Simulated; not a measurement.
Gas-phase electronic energies from the program, PBE0-D4/def2-TZVP geometries. CCSD(T)/CBS is the MP2 limit (def2-TZVPP, def2-QZVPP) plus CCSD(T) − MP2 in def2-TZVPP, frozen cores. DFT in def2-TZVPP. One conformer a species, not always the lowest.

Reaction (formal exchange of groups at the Si–B bond): `OB([SiH3])CF` + `CSSS` → `[SiH3]SS` + `CSB(O)CF`

```tsv
level	ΔE (kcal/mol)
PBE	-29.8
PBE0	-32.9
HF/def2-QZVPP	-37.6
CCSD/CBS(def2)	-35.6
```

Task: What does CCSD(T)/CBS give? (Best estimate.)

Result: The calculation gave: -35.1 kcal/mol. The listed levels differ from it by 5.3, 2.2, -2.5, -0.5 kcal/mol.

Largest T1 diagnostic among the species: 0.014.

From PBE to PBE0 (25 % exact exchange), in def2-TZVPP and without D4, ΔE moves by −3.1 kcal/mol.

CCSD(T)/CBS has its own doubt, a few kJ/mol and more with outer-core shells, so smaller differences from it don't rank the levels.

Wall times of runs on species here: PBE0-D4/def2-TZVP vibrational analysis (2 runs), 71 s to 2.3 min each. They ran on 2 threads of Arm Neoverse V1. Shared hosts; development build.
